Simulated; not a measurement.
The same path of CH8Si2 + ClH (13 atoms, charge 0, multiplicity 1) was run 3 times with different band settings. Lost on the way: Si1–Si2, H6–Cl7. Made: Si1–Cl7, Si2–H6.

These are results of RKS revPBE-D4/6-31G* in the program, not measurements.

Relaxed end points:

```xyz
13
Properties=species:S:1:pos:R:3
Si -1.043 -0.380 -0.363
Si 0.673 -1.515 0.782
H -1.834 -1.414 -1.118
H -1.963 0.244 0.649
C -0.347 0.931 -1.550
H 1.092 1.281 1.881
Cl 0.778 2.544 1.930
H 1.480 -0.568 1.642
H 0.145 -2.580 1.699
H 1.649 -2.146 -0.170
H 0.194 1.713 -0.993
H -1.167 1.414 -2.110
H 0.345 0.476 -2.279
```

```xyz
13
Properties=species:S:1:pos:R:3
Si -1.547 0.871 -0.078
Si 1.530 -1.648 1.104
H -1.457 -0.498 0.522
H -2.958 1.123 -0.519
C -0.329 1.094 -1.496
H 1.464 -0.187 1.430
Cl -1.117 2.246 1.443
H 2.883 -2.184 1.465
H 0.474 -2.386 1.870
H 1.301 -1.838 -0.367
H -0.408 2.108 -1.923
H -0.543 0.362 -2.297
H 0.707 0.938 -1.153
```

Common settings: optimiser quadratic models (default); start path through a guess of the saddle point; force threshold 0.03 eV/Å; iteration limit 60; end points relaxed.

| run | movable images | climbing image | spring |
| --- | --- | --- | --- |
| 1 | 7 | yes | 5.0 eV/Å² |
| 2 | 1 | no | 5.0 eV/Å² |
| 3 | 7 | yes | 2.0 to 10.0 eV/Å², energy-weighted |

Q: What does each run give, and how far can it be trusted?

A: Run 1: converged after 20 iterations, highest image 1.408 eV above the first end. A vibrational analysis at the climbing image gives one clearly imaginary mode, 664i cm⁻¹: a first-order saddle point.
Run 2: converged after 13 iterations, highest image 0.059 eV above the first end. No image climbed, so the highest image needn't sit at the top of the path. A band with more images between the same ends climbed to 1.41 eV, so this one has probably stepped over the top. So few images can step over the top or miss a turn of the path.
Run 3: converged after 15 iterations, highest image 1.408 eV above the first end. Another band between the same ends (7 images) ends at a top of the same energy, where a vibrational analysis finds 1 clearly imaginary mode.
The orbitals stay closed-shell, which can raise the energy where a bond breaks towards radicals; this wasn't checked here.

Wall times: revPBE-D4/6-31G* relaxation (2 runs, 13 atoms), 15 to 16 s each; revPBE-D4/6-31G* vibrational analysis, 69 s; revPBE-D4/6-31G* path search (3 runs, 13 atoms), 21 s to 3.2 min each. They ran on 2 threads of Intel Xeon Platinum 8488C (Sapphire Rapids). Launch command: `dft run input.yaml --threads 2 --pin off --max-ram 3072MiB --backend cpu --events-out ev --progress --plain --runs-dir out`. Each time covers all that its run computed. The hosts were shared, and the program was a development build.
